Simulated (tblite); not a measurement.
A geometry optimisation, step by step.

C₄H₉BS₂.
SMILES with atom numbers: `[CH3:1][C@H:2]1[CH2:3][S:4][CH2:5][BH:6][S:7]1` (hydrogens: H8, H9, H10 on C1; H11 on C2; H12, H13 on C3; H14, H15 on C5; H16 on B6)

Computed with GFN2-xTB (tblite), gas phase: L-BFGS steps from a force-field or distance-geometry start until the largest atomic force falls under 0.01 eV/Å. 12 of its 111 geometries are shown.

Step 0: E = -567.7704 eV, largest atomic force 1.532 eV/Å
```
atom  x, y, z in Å  |  force x, y, z in eV/Å
C1      2.300    0.280    0.382   -0.021   0.239   0.322
C2      0.811    0.347   -0.025    0.808  -1.002  -0.190
C3      0.275   -1.081   -0.256   -0.038   0.143   0.106
S4     -1.285   -1.037   -1.246    0.371  -0.010   0.588
C5     -2.331   -0.285    0.055   -0.979   0.729   0.743
B6     -1.762    1.147    0.406    1.243  -0.315  -0.838
S7     -0.111    1.194    1.317   -0.719   0.361  -0.090
H8      2.427   -0.312    1.313   -0.111   0.406  -0.649
H9      2.683    1.305    0.563   -0.247  -0.660  -0.069
H10     2.887   -0.177   -0.427   -0.220   0.150   0.317
H11     0.739    0.937   -0.953   -0.184  -0.124   0.305
H12     0.997   -1.671   -0.845   -0.341   0.263   0.145
H13     0.096   -1.605    0.714    0.017   0.406  -0.715
H14    -2.345   -0.925    0.951   -0.060  -0.219  -0.513
H15    -3.367   -0.167   -0.338    0.695  -0.507   0.075
H16    -2.024    2.057   -0.286   -0.213   0.140   0.465
```

Step 10: E = -568.0712 eV, largest atomic force 0.186 eV/Å
```
atom  x, y, z in Å  |  force x, y, z in eV/Å
C1      2.314    0.274    0.394   -0.039  -0.016  -0.020
C2      0.859    0.308   -0.026   -0.109   0.079   0.081
C3      0.273   -1.070   -0.247    0.043   0.041  -0.059
S4     -1.271   -0.983   -1.206   -0.081   0.044   0.161
C5     -2.364   -0.269    0.105    0.014   0.074  -0.009
B6     -1.682    1.128    0.293   -0.034   0.051   0.060
S7     -0.120    1.249    1.254   -0.027   0.012  -0.121
H8      2.434   -0.306    1.305    0.020  -0.007   0.021
H9      2.665    1.286    0.573    0.040  -0.007   0.029
H10     2.904   -0.173   -0.402    0.093  -0.014   0.016
H11     0.742    0.909   -0.934    0.125  -0.096  -0.032
H12     0.947   -1.657   -0.870    0.043  -0.087   0.005
H13     0.093   -1.593    0.696   -0.011   0.038  -0.098
H14    -2.375   -0.963    0.947    0.067   0.010  -0.088
H15    -3.353   -0.241   -0.345   -0.048  -0.024  -0.001
H16    -2.074    2.110   -0.212   -0.095  -0.096   0.054
```

Step 20: E = -568.1837 eV, largest atomic force 0.506 eV/Å
```
atom  x, y, z in Å  |  force x, y, z in eV/Å
C1      2.366    0.238    0.463   -0.152  -0.050  -0.088
C2      0.950    0.280   -0.101   -0.342   0.300   0.221
C3      0.269   -1.057   -0.296    0.113   0.019   0.042
S4     -1.297   -0.914   -1.238    0.001  -0.050   0.182
C5     -2.379   -0.267    0.130    0.127  -0.039  -0.256
B6     -1.792    1.186    0.317   -0.017  -0.081   0.017
S7     -0.107    1.443    0.948   -0.067   0.118  -0.351
H8      2.441   -0.346    1.377   -0.114   0.031  -0.050
H9      2.714    1.253    0.663   -0.131  -0.123   0.025
H10     3.013   -0.192   -0.297    0.110  -0.118   0.041
H11     0.991    0.800   -1.065   -0.070  -0.004   0.025
H12     0.913   -1.694   -0.901   -0.003  -0.093  -0.087
H13     0.058   -1.567    0.646    0.004   0.087   0.002
H14    -2.306   -0.995    0.947    0.003   0.238  -0.160
H15    -3.399   -0.283   -0.271    0.285  -0.060   0.100
H16    -2.443    2.125    0.003    0.254  -0.176   0.338
```

Step 30: E = -568.4754 eV, largest atomic force 0.365 eV/Å
```
atom  x, y, z in Å  |  force x, y, z in eV/Å
C1      2.262    0.207    0.504    0.027   0.030  -0.072
C2      0.926    0.332   -0.221    0.066   0.080  -0.151
C3      0.271   -1.034   -0.337    0.138   0.048   0.057
S4     -1.279   -1.089   -1.274   -0.026   0.082  -0.024
C5     -2.258   -0.264    0.032    0.029   0.131   0.110
B6     -1.768    1.204    0.368   -0.054  -0.066  -0.119
S7     -0.101    1.716    0.500    0.009  -0.341   0.131
H8      2.187   -0.390    1.411   -0.144   0.135   0.016
H9      2.648    1.193    0.752   -0.018  -0.055   0.018
H10     2.974   -0.291   -0.154    0.011   0.036   0.014
H11     1.092    0.743   -1.217    0.154  -0.143  -0.205
H12     0.951   -1.693   -0.874    0.100  -0.038  -0.012
H13     0.075   -1.460    0.646    0.004  -0.021   0.087
H14    -2.139   -0.902    0.915   -0.197  -0.029  -0.026
H15    -3.300   -0.307   -0.284    0.066  -0.011   0.000
H16    -2.547    2.044    0.556   -0.165   0.163   0.177
```

Step 40: E = -568.5428 eV, largest atomic force 0.203 eV/Å
```
atom  x, y, z in Å  |  force x, y, z in eV/Å
C1      2.247    0.227    0.491    0.023  -0.005   0.038
C2      0.950    0.323   -0.297    0.083   0.049  -0.034
C3      0.307   -1.044   -0.356   -0.004   0.037   0.081
S4     -1.260   -1.089   -1.262   -0.170  -0.054  -0.096
C5     -2.270   -0.250    0.020   -0.001   0.032   0.032
B6     -1.777    1.202    0.395    0.047  -0.002   0.055
S7     -0.088    1.671    0.458   -0.065   0.026  -0.010
H8      2.058   -0.322    1.411    0.116   0.041   0.093
H9      2.630    1.212    0.746   -0.025  -0.002  -0.057
H10     2.997   -0.305   -0.090    0.005  -0.004   0.034
H11     1.143    0.680   -1.306    0.031   0.081  -0.142
H12     0.985   -1.734   -0.863   -0.062   0.019  -0.021
H13     0.116   -1.411    0.650   -0.035  -0.121   0.118
H14    -2.216   -0.888    0.910   -0.063  -0.060  -0.030
H15    -3.301   -0.289   -0.333    0.074   0.036  -0.068
H16    -2.530    2.027    0.749    0.046  -0.073   0.008
```

Step 50: E = -568.5809 eV, largest atomic force 0.110 eV/Å
```
atom  x, y, z in Å  |  force x, y, z in eV/Å
C1      2.255    0.264    0.486    0.017  -0.001   0.036
C2      0.974    0.306   -0.337    0.001   0.013   0.015
C3      0.304   -1.053   -0.356    0.019  -0.022   0.036
S4     -1.281   -1.129   -1.243    0.025   0.060  -0.025
C5     -2.292   -0.259    0.011    0.018   0.033  -0.042
B6     -1.735    1.147    0.468    0.057  -0.042   0.041
S7     -0.063    1.660    0.407   -0.106   0.018  -0.021
H8      2.054   -0.176    1.459    0.005  -0.036   0.063
H9      2.624    1.272    0.650    0.051   0.012  -0.076
H10     3.026   -0.322   -0.008   -0.028  -0.023  -0.053
H11     1.186    0.639   -1.354   -0.037   0.019  -0.035
H12     0.949   -1.765   -0.872    0.061  -0.013   0.028
H13     0.124   -1.402    0.661   -0.005  -0.049   0.045
H14    -2.393   -0.946    0.859   -0.027   0.045  -0.035
H15    -3.278   -0.165   -0.443   -0.023  -0.014   0.006
H16    -2.460    1.937    0.933   -0.030  -0.002   0.018
```

Step 60: E = -568.5971 eV, largest atomic force 0.102 eV/Å
```
atom  x, y, z in Å  |  force x, y, z in eV/Å
C1      2.265    0.283    0.468    0.031  -0.015  -0.009
C2      0.965    0.303   -0.320   -0.025   0.010  -0.031
C3      0.315   -1.065   -0.320   -0.045  -0.004  -0.013
S4     -1.254   -1.119   -1.250    0.047  -0.033   0.080
C5     -2.303   -0.252   -0.020    0.067   0.031  -0.061
B6     -1.730    1.118    0.515    0.035  -0.083   0.034
S7     -0.070    1.656    0.421   -0.058   0.003   0.084
H8      2.089   -0.073    1.478   -0.015  -0.034   0.060
H9      2.678    1.285    0.532    0.053   0.047  -0.042
H10     2.986   -0.370   -0.015    0.067  -0.037  -0.022
H11     1.147    0.623   -1.349   -0.006  -0.012  -0.010
H12     0.985   -1.771   -0.815   -0.056   0.002  -0.036
H13     0.122   -1.429    0.692   -0.038   0.090   0.008
H14    -2.502   -0.965    0.787    0.022   0.034  -0.008
H15    -3.253   -0.086   -0.527   -0.014  -0.041  -0.045
H16    -2.448    1.871    1.046   -0.065   0.042   0.012
```

Step 70: E = -568.6191 eV, largest atomic force 0.056 eV/Å
```
atom  x, y, z in Å  |  force x, y, z in eV/Å
C1      2.315    0.298    0.406   -0.010  -0.018  -0.009
C2      0.949    0.310   -0.266    0.001  -0.003  -0.016
C3      0.314   -1.066   -0.252    0.001   0.002  -0.012
S4     -1.212   -1.147   -1.241    0.025   0.002   0.045
C5     -2.314   -0.238   -0.096    0.027   0.010  -0.018
B6     -1.742    1.071    0.574   -0.015  -0.014  -0.030
S7     -0.071    1.588    0.616   -0.022   0.017   0.023
H8      2.205    0.074    1.464    0.011  -0.040   0.038
H9      2.792    1.269    0.314   -0.015   0.049  -0.012
H10     2.958   -0.453   -0.047    0.003  -0.010  -0.036
H11     1.029    0.661   -1.298    0.030   0.004  -0.007
H12     0.993   -1.781   -0.719    0.003  -0.010   0.031
H13     0.088   -1.394    0.765   -0.005   0.004  -0.018
H14    -2.630   -0.957    0.666   -0.007   0.005   0.032
H15    -3.200   -0.015   -0.689   -0.031   0.023  -0.025
H16    -2.485    1.789    1.125    0.005  -0.019   0.012
```

Step 80: E = -568.6218 eV, largest atomic force 0.046 eV/Å
```
atom  x, y, z in Å  |  force x, y, z in eV/Å
C1      2.320    0.294    0.399    0.003   0.008   0.017
C2      0.947    0.312   -0.258    0.013  -0.003  -0.003
C3      0.313   -1.064   -0.241    0.016   0.002   0.009
S4     -1.206   -1.156   -1.235   -0.005  -0.005   0.022
C5     -2.315   -0.233   -0.108   -0.014  -0.023  -0.009
B6     -1.746    1.076    0.563   -0.027  -0.035  -0.011
S7     -0.073    1.583    0.634    0.009   0.018   0.011
H8      2.232    0.043    1.453   -0.001  -0.017   0.000
H9      2.785    1.274    0.319    0.001  -0.016   0.005
H10     2.958   -0.444   -0.084    0.003   0.042  -0.012
H11     1.029    0.670   -1.286   -0.024  -0.012  -0.029
H12     0.997   -1.783   -0.694   -0.006  -0.012   0.013
H13     0.081   -1.383    0.777   -0.004  -0.003  -0.009
H14    -2.633   -0.936    0.670    0.002   0.001  -0.031
H15    -3.201   -0.022   -0.709    0.027   0.029   0.018
H16    -2.495    1.779    1.123    0.007   0.026   0.009
```

Step 90: E = -568.6292 eV, largest atomic force 0.068 eV/Å
```
atom  x, y, z in Å  |  force x, y, z in eV/Å
C1      2.340    0.311    0.356    0.021  -0.035   0.013
C2      0.940    0.304   -0.242    0.034  -0.023  -0.006
C3      0.314   -1.076   -0.177    0.018  -0.006   0.000
S4     -1.189   -1.207   -1.192   -0.015   0.013   0.033
C5     -2.323   -0.223   -0.141    0.031   0.013  -0.013
B6     -1.743    1.050    0.588   -0.003  -0.005   0.010
S7     -0.072    1.559    0.681    0.031   0.005  -0.005
H8      2.314   -0.038    1.387   -0.021   0.044   0.005
H9      2.756    1.316    0.340   -0.046  -0.050   0.002
H10     2.993   -0.351   -0.210   -0.018   0.033  -0.028
H11     0.974    0.646   -1.280   -0.019   0.007   0.019
H12     1.003   -1.814   -0.589    0.004   0.006  -0.001
H13     0.065   -1.354    0.849    0.006   0.003  -0.011
H14    -2.752   -0.914    0.592    0.000   0.000  -0.001
H15    -3.139    0.059   -0.807   -0.005   0.002  -0.010
H16    -2.488    1.740    1.171   -0.016  -0.007  -0.008
```

Step 100: E = -568.6305 eV, largest atomic force 0.020 eV/Å
```
atom  x, y, z in Å  |  force x, y, z in eV/Å
C1      2.342    0.313    0.343    0.015   0.006   0.009
C2      0.935    0.299   -0.236    0.009  -0.001   0.008
C3      0.317   -1.083   -0.161   -0.005   0.001   0.000
S4     -1.184   -1.223   -1.178   -0.007  -0.005   0.003
C5     -2.319   -0.216   -0.153   -0.005  -0.005  -0.006
B6     -1.739    1.039    0.604   -0.005   0.018  -0.003
S7     -0.066    1.547    0.707   -0.005  -0.006  -0.003
H8      2.329   -0.027    1.376    0.005  -0.004  -0.019
H9      2.747    1.322    0.319   -0.005  -0.006  -0.003
H10     2.992   -0.340   -0.237   -0.008   0.008   0.013
H11     0.949    0.645   -1.273   -0.004  -0.004   0.002
H12     1.009   -1.823   -0.566    0.004   0.005  -0.009
H13     0.067   -1.352    0.867    0.004  -0.011   0.003
H14    -2.787   -0.901    0.562   -0.001   0.003   0.005
H15    -3.110    0.090   -0.840    0.007   0.002  -0.002
H16    -2.490    1.719    1.190    0.001  -0.002   0.002
```

Step 110: E = -568.6309 eV, largest atomic force 0.009 eV/Å
```
atom  x, y, z in Å  |  force x, y, z in eV/Å
C1      2.344    0.317    0.337    0.004  -0.001   0.001
C2      0.932    0.295   -0.228    0.000   0.003   0.002
C3      0.320   -1.091   -0.153   -0.004   0.003  -0.004
S4     -1.184   -1.235   -1.165    0.000  -0.003  -0.001
C5     -2.321   -0.211   -0.158   -0.005  -0.002   0.002
B6     -1.740    1.041    0.605    0.000  -0.001   0.002
S7     -0.066    1.538    0.722   -0.003   0.001   0.000
H8      2.344   -0.030    1.369    0.000   0.001  -0.005
H9      2.739    1.329    0.315    0.000  -0.002   0.002
H10     2.994   -0.328   -0.251   -0.002  -0.002  -0.001
H11     0.935    0.640   -1.265    0.004   0.002   0.001
H12     1.013   -1.824   -0.566   -0.002   0.000   0.004
H13     0.077   -1.365    0.875    0.008  -0.001  -0.002
H14    -2.805   -0.887    0.554   -0.004   0.003  -0.006
H15    -3.098    0.102   -0.858    0.006  -0.004   0.005
H16    -2.493    1.718    1.191   -0.001   0.004  -0.001
```

Task: Summarise the path.

Result: The energy falls by 0.8605 eV from step 0 to step 110; nine tenths of that is first reached at step 41. It rises by more than 0.2 meV at step 24. The largest force goes from 1.532 to 0.009 eV/Å. Among the bonds B6–S7 changes most, from 1.886 to 1.750 Å; the atoms move by 0.538 Å rms after alignment.

Task: Follow the three bonds and two angles with the largest change from start to end.

Result: 
```
step  E above end (eV)  largest force (eV/Å)  B6–S7 (Å)  C3–S4 (Å)  C2–C3 (Å)  C2–S7–B6 (°)  C5–B6–S7 (°)
   0            0.8605                 1.532      1.886      1.849      1.543          94.3         116.4
   5            0.5780                 0.191      1.827      1.817      1.513          92.1         119.1
  10            0.5597                 0.186      1.838      1.820      1.514          93.1         119.5
  14            0.5289                 0.315      1.825      1.818      1.509          98.3         121.4
  19            0.4686                 0.376      1.829      1.837      1.516         102.5         121.5
  24            0.3501                 0.904      1.746      1.820      1.514         107.9         121.8
  29            0.1732                 0.481      1.751      1.826      1.522         105.9         126.0
  33            0.1177                 0.214      1.758      1.808      1.513         108.6         123.2
  38            0.0966                 0.150      1.750      1.814      1.515         108.8         123.5
  43            0.0718                 0.164      1.752      1.823      1.514         109.9         124.9
  48            0.0542                 0.135      1.746      1.816      1.518         109.2         126.0
  53            0.0447                 0.092      1.746      1.822      1.515         109.6         126.3
  57            0.0384                 0.107      1.744      1.818      1.516         109.2         126.4
  62            0.0279                 0.185      1.749      1.825      1.515         108.7         126.5
  67            0.0142                 0.108      1.750      1.818      1.515         108.2         126.7
  72            0.0111                 0.045      1.749      1.818      1.516         108.0         127.0
  77            0.0098                 0.037      1.750      1.820      1.515         107.9         127.2
  81            0.0086                 0.060      1.749      1.818      1.515         107.9         127.1
  86            0.0046                 0.056      1.751      1.821      1.517         107.6         127.7
  91            0.0013                 0.058      1.750      1.818      1.516         107.2         127.6
  96            0.0006                 0.017      1.751      1.818      1.516         107.0         127.7
 100            0.0004                 0.020      1.751      1.818      1.516         106.9         127.7
 105            0.0001                 0.013      1.750      1.818      1.517         106.8         127.7
 110            0.0000                 0.009      1.750      1.819      1.516         106.8         127.6
```

What follows is the cost of the whole relaxation. Time: 1.3 s wall. Hardware: one thread of an Arm Neoverse N1, shared host.
